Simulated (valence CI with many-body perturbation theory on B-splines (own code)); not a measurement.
Energy levels of Fr XXXIX

Level of theory: valence CI with perturbative core correlation (CI+MBPT): three valence electrons over a frozen Dirac-Fock core [Kr] 4d10, a basis of 7 s, 7 p, 7 d, 7 f, 4 g, 2 h functions for each j, with the one-electron correlation potential Σ1 (screened to all orders), the two-electron term Σ2, the three-electron term Σ3, Breit, model QED; selected single and double excitations, second order for the rest, scaled by the run's own slope (own B-spline code, finite nucleus).

No measured spectrum was set against this ion. As an estimate, large intervals hold to a few tenths of a per cent, small ones and those within an open d or f shell to about a per cent. Excitations out of the core, of the other parity, are not computed and may begin above about 220 eV (a cautious bound); beyond it only levels of the ground parity were kept, without lifetimes.

Levels 1 to 45 of 65, with energies above the lowest level, (4f5/2^3) J=9/2. "Leading %" is the weight of the configuration and term that name the level; weights of strongly mixed levels are sums over their largest components and can fall short. In the jj column 3d3/2^4 stands for four electrons in 3d with j = 3/2. Lifetimes count E1, E2, E3, M1 and M2 decay at the calculated energies, and are blank where another channel may lead or the interval is too uncertain; long ones can be off by a factor of two.

```csv
No.,Configuration,Term,J,E (eV),Leading %,Second component,Leading jj,Lifetime
1,4f³,⁴I°,9/2,0.00,68,27 % 4f³ ²H°,4f5/2^3 (94 %),
2,4f³,⁴F°,3/2,6.35,42,39 % 4f³ ²D°,4f5/2^3 (94 %),
3,4f³,⁴I°,11/2,8.70,90,9 % 4f³ ²H°,4f5/2^2 4f7/2 (98 %),89.1 μs
4,4f³,⁴G°,5/2,10.09,48,26 % 4f³ ²F°,4f5/2^3 (88 %),13.5 ms
5,4f³,²G°,9/2,12.37,35,24 % 4f³ ⁴I°,4f5/2^2 4f7/2 (93 %),119 μs
6,4f³,⁴I°,13/2,13.63,59,35 % 4f³ ²K°,4f5/2^2 4f7/2 (77 %),602 μs
7,4f³,⁴F°,5/2,14.50,64,20 % 4f³ ⁴G°,4f5/2^2 4f7/2 (96 %),186 μs
8,4f³,⁴S°,3/2,14.70,43,27 % 4f³ ⁴F°,4f5/2^2 4f7/2 (96 %),203 μs
9,4f³,²G°,7/2,14.86,52,30 % 4f³ ⁴F°,4f5/2^2 4f7/2 (98 %),545 μs
10,4f³,²K°,15/2,16.82,44,30 % 4f³ ⁴I°,4f5/2^2 4f7/2 (79 %),4.03 ms
11,4f³,⁴G°,7/2,17.34,65,23 % 4f³ ⁴F°,4f5/2^2 4f7/2 (92 %),155 μs
12,4f³,⁴D°,1/2,19.70,56,43 % 4f³ ²P°,4f5/2^2 4f7/2 (98 %),154 μs
13,4f³,²H°,11/2,19.73,42,34 % 4f³ ²I°,4f5/2^2 4f7/2 (86 %),527 μs
14,4f³,⁴D°,3/2,19.83,43,33 % 4f³ ²D°,4f5/2^2 4f7/2 (87 %),277 μs
15,4f³,⁴D°,5/2,20.02,40,35 % 4f³ ²D°,4f5/2^2 4f7/2 (93 %),130 μs
16,4f³,⁴F°,9/2,20.75,33,26 % 4f³ ²H°,4f5/2^2 4f7/2 (61 %),373 μs
17,4f³,²K°,13/2,20.99,54,41 % 4f³ ⁴I°,4f5/2 4f7/2^2 (80 %),53.0 μs
18,4f³,²H°,9/2,23.81,37,37 % 4f³ ⁴G°,4f5/2 4f7/2^2 (88 %),60.5 μs
19,4f³,²L°,15/2,24.29,51,49 % 4f³ ⁴I°,4f5/2 4f7/2^2 (62 %),108 μs
20,4f³,⁴F°,7/2,24.39,44,44 % 4f³ ²G°,4f5/2 4f7/2^2 (97 %),69.2 μs
21,4f³,²H°,11/2,24.92,74,14 % 4f³ ²I°,4f5/2 4f7/2^2 (80 %),107 μs
22,4f³,²D°,3/2,25.73,34,30 % 4f³ ⁴S°,4f5/2 4f7/2^2 (91 %),66.9 μs
23,4f³,²D°,5/2,27.41,73,17 % 4f³ ⁴F°,4f5/2 4f7/2^2 (95 %),92.3 μs
24,4f³,²H°,9/2,28.31,54,22 % 4f³ ⁴G°,4f5/2 4f7/2^2 (80 %),79.3 μs
25,4f³,⁴G°,11/2,28.84,47,34 % 4f³ ²I°,4f5/2 4f7/2^2 (92 %),118 μs
26,4f³,⁴D°,7/2,28.86,79,12 % 4f³ ²F°,4f5/2 4f7/2^2 (54 %),174 μs
27,4f³,²P°,1/2,29.15,56,43 % 4f³ ⁴D°,4f5/2 4f7/2^2 (98 %),111 μs
28,4f³,²I°,13/2,30.02,89,10 % 4f³ ²K°,4f5/2 4f7/2^2 (98 %),162 μs
29,4f³,²L°,17/2,30.78,100,,4f5/2 4f7/2^2 (100 %),179 μs
30,4f³,²D°,3/2,30.84,47,35 % 4f³ ⁴D°,4f5/2 4f7/2^2 (93 %),49.9 μs
31,4f³,²F°,5/2,32.35,51,32 % 4f³ ⁴D°,4f5/2 4f7/2^2 (96 %),36.5 μs
32,4f³,²K°,15/2,33.85,56,23 % 4f³ ²L°,4f7/2^3 (80 %),47.4 μs
33,4f³,²G°,9/2,34.32,64,17 % 4f³ ⁴F°,4f7/2^3 (70 %),56.3 μs
34,4f³,²G°,7/2,36.85,46,46 % 4f³ ²F°,4f5/2^2 4f7/2 (49 %),110 μs
35,4f³,²F°,7/2,37.60,56,32 % 4f³ ²G°,4f5/2 4f7/2^2 (83 %),87.0 μs
36,4f³,²G°,9/2,38.28,72,23 % 4f³ ²H°,4f5/2 4f7/2^2 (67 %),74.9 μs
37,4f³,²D°,3/2,38.39,48,35 % 4f³ ²P°,4f7/2^3 (95 %),41.4 μs
38,4f³,²H°,11/2,38.54,56,25 % 4f³ ⁴G°,4f7/2^3 (88 %),43.5 μs
39,4f³,²D°,5/2,40.92,59,23 % 4f³ ²F°,4f7/2^3 (68 %),44.2 μs
40,4f³,²F°,5/2,51.02,94,,4f5/2 4f7/2^2 (70 %),
41,4f³,²F°,7/2,51.22,73,19 % 4f³ ²G°,4f7/2^3 (74 %),24.4 μs
42,4f²5p,⁴I°,9/2,374.54,57,32 % 4f²5p ²H°,4f5/2^2 5p1/2 (99 %),
43,4f²5p,²G°,7/2,376.21,41,36 % 4f²5p ⁴H°,4f5/2^2 5p1/2 (99 %),
44,4f²5p,⁴G°,5/2,378.57,54,36 % 4f²5p ²F°,4f5/2^2 5p1/2 (96 %),
45,4f²5p,²D°,3/2,379.45,44,33 % 4f²5p ⁴F°,4f5/2^2 5p1/2 (94 %),
```

Where two levels of one J and parity lie close, their mixing, g and order are uncertain.

The ionisation energy to 4f² ³H4 of the next ion comes out as 1654.6 eV (NIST: 1670 ± 90 eV (theoretical)). All 65 levels together are meant to be complete up to 220.36 eV.

Cost: the calculation behind this took 60 s on one thread of Intel Xeon at 2.3 GHz. The host was shared with other jobs.
